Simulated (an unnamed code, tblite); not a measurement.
Cost and result up the ladder for Cu(AsH3)(SMe) (CH6AsCuS) (10 atoms). Total charge 0; singlet. Geometry: PBE0-D4/def2-SVP.

Cartesian coordinates in Å:
```
Cu -0.0766 -0.1853 0.7498
As 2.0262 0.2371 1.5611
H 3.2295 -0.4763 0.9872
H 2.3253 -0.0381 3.0167
H 2.6039 1.6337 1.5144
S -2.0754 -0.6116 0.0882
C -2.0010 -0.2008 -1.6912
H -1.7642 0.8593 -1.8680
H -2.9947 -0.3971 -2.1222
H -1.2730 -0.8208 -2.2361
```

The unnamed code on 4 threads of Arm Neoverse V1 on a shared host; xTB runs through tblite. Times are rough, summed over both states, and most runs start from the orbitals of an earlier one. PBE0-D4/def2-TZVP serves as the yardstick here, not as an exact answer. The other state is a triplet.

The xTB rows come from tblite.

xTB has no spin-polarisation term.

```json
{"level": "GFN1-xTB", "functions": "43", "wall time": "-", "vertical triplet (eV)": "3.83", "difference from PBE0-D4/def2-TZVP (eV)": "0.09"}
{"level": "GFN2-xTB", "functions": "37", "wall time": "-", "vertical triplet (eV)": "4.11", "difference from PBE0-D4/def2-TZVP (eV)": "0.37"}
{"level": "PBE-D4/def2-TZVP", "functions": "197", "wall time": "12 s", "vertical triplet (eV)": "3.48", "difference from PBE0-D4/def2-TZVP (eV)": "-0.26"}
{"level": "PBE0-D4/def2-TZVP (with forces)", "functions": "197", "wall time": "28 s", "vertical triplet (eV)": "3.74", "difference from PBE0-D4/def2-TZVP (eV)": "0.00"}
{"level": "r2SCAN-D4/def2-TZVP", "functions": "197", "wall time": "29 s", "vertical triplet (eV)": "3.51", "difference from PBE0-D4/def2-TZVP (eV)": "-0.23"}
```
